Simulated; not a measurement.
Reactions of FH₅OSSi₂ (`O[SiH2][SiH](F)S`).

Calculated with an electronic-structure code (gas phase, PBE0-D4/def2-TZVP geometries, no zero-point term in ΔE). CCSD(T)/CBS is the MP2 limit (def2-TZVPP, def2-QZVPP) plus CCSD(T) − MP2 in def2-TZVPP, frozen cores. This one scheme is used for every species. def2 core potentials past Kr. For Ga, Ge, Sn outer-core shells are correlated without core-valence functions, which leaves a few kJ/mol of doubt a bond. Scalar relativity is left out up to krypton. One conformer a species, not always the lowest.

```csv
reaction,MP2/CBS(def2) (eV)
`O[SiH2][SiH](F)S` → `O[SiH2]S[SiH2]F`,-1.02
`O[SiH2][SiH](F)S` + `N[SiH2]S[SiH3]` → `N[SiH2][SiH](F)S` + `O[SiH2]S[SiH3]`,-0.11
`O[SiH2][SiH](F)S` + SiH₄ → `O[SiH2][SiH]([SiH3])S` + H–F,1.27
`O[SiH2][SiH](F)S` + `C[O][GeH]([OH])[F]` → `F[SiH2][SiH](F)S` + `C[O][GeH]([OH])[OH]`,-0.12
`O[SiH2][SiH](F)S` + `[CH3][GaH][SiH3]` → `O[SiH2][SiH]([SiH3])S` + `[CH3][GaH][F]`,0.32
`O[SiH2][SiH](F)S` + `F[CH2][SnH2][SiH3]` → `FC[SiH](F)S` + `O[SiH2][SnH2][SiH3]`,-0.61
`O[SiH2][SiH](F)S` + CH₃SH → `CS[SiH](F)S` + `O[SiH3]`,-0.93
`O[SiH2][SiH](F)S` + NH₃ → `N[SiH](F)[SiH2]O` + H₂S,0.03
`O[SiH2][SiH](F)S` + `O=CO[SiH2][SiH3]` → `F[SiH]([SiH3])S` + `O=CO[SiH2][SiH2]O`,-0.15
`O[SiH2][SiH](F)S` + H₂ → `F[SiH]([SiH3])S` + H₂O,0.63
```

Problem. Give the CCSD(T)/CBS values in the same order. (Estimate.)

Solution. The calculation gave: -0.91, -0.10, 1.25, -0.12, 0.34, -0.56, -0.82, 0.01, -0.15, 0.56 eV.

Largest T1 diagnostic: 0.016, for `O=CO[SiH2][SiH3]`.

Wall times of runs on species here (2 to 13 atoms): PBE0-D4/def2-TZVPP single point (27 runs), 0.05 to 6 s each on 2 to 4 threads, plus one NVIDIA H100 GPU for one of the runs; CCSD(T)/def2-TZVPP single point (27 runs), 0.1 s to 16 min each on 2 to 4 threads, plus one NVIDIA H100 GPU for 2 of the runs. They ran on various AMD EPYC, Arm Neoverse and Intel Xeon processors (where recorded). Some hosts and some GPUs were shared with other jobs. The program was a development build.
